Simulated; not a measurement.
Numerical settings for neutral dubnium, [Rn] 5f14 6d3 7s2. All-electron calculation, scalar-relativistic Kohn-Sham, r2SCAN, spin-polarised, spherical densities, finite nucleus; open shells are filled with parallel spins first (spin-orbit coupling, left out, can overturn this in heavy ions); meta-GGA in the generalised Kohn-Sham scheme; Fermi nuclear charge, rms radius 5.96 fm (estimated from 0.836 A^(1/3) + 0.57 fm). Program: a radial shooting solver on a logarithmic mesh with Libxc functionals. The defaults (mesh step 0.008 in ln r, mesh end at 40 bohr or more with all orbitals vanishing there, Anderson mixing 0.5 over 9 steps, residual threshold near 1e-9 with the energy settled to 1e-9 hartree or 1e-11 of itself, here a cap of 66 iterations) give E = -39453.163 hartree and 6d at -3.619 eV in 12 iterations. Run on one thread of a shared host, so times are rough (Arm Neoverse N1): 0.45 s of CPU time, 0.45 s wall, 12 iterations on 2440 mesh points. Changes against that run (0 stands for a change within the tolerance of the run):

| setting | iterations | converged | E (mhartree) | e(6d) (meV) | CPU (s) |
|---|---|---|---|---|---|
| mesh step in ln r 0.003 | 12 | yes | -0.00143 | +0.143 | 1.1 |
| mesh step in ln r 0.03 | 12 | yes | -0.0596 | -0.00923 | 0.15 |
| mesh step in ln r 0.2 | 2 | no | diverged | - | 0.01 |
| mesh end (bohr) 5 | 12 | yes | +192 | +3.29e+03 | 0.42 |
| mesh end (bohr) 3 | 11 | level above zero | +3.1e+03 | +2.2e+04 | 0.34 |
| residual threshold 0.01 | 9 | yes | +0.0308 | -3.29 | 0.37 |
| residual threshold 0.001 | 9 | yes | +0.0308 | -3.29 | 0.37 |
| mixing 1 | 11 | yes | 0 | -0.0663 | 0.42 |
| linear mixing, mixing 0.5 | 22 | yes | +0.00317 | +0.104 | 0.7 |
| linear mixing, mixing 1 | 11 | no | diverged | - | 0.83 |
| mixing history 20 | 12 | yes | 0 | -0.00745 | 0.45 |
| iteration cap 2 | 2 | no | +1.17e+03 | -5.68e+03 | 0.11 |

Settled on a wrong energy, with an occupied level pushed above zero by the early mesh end: mesh end (bohr) 3 (+3.1 hartree). Apart from these: settings that end as converged yet miss the energy by more than 1 mhartree: mesh end (bohr) 5 (+0.192 hartree). A mesh that ends early acts as a hard wall.
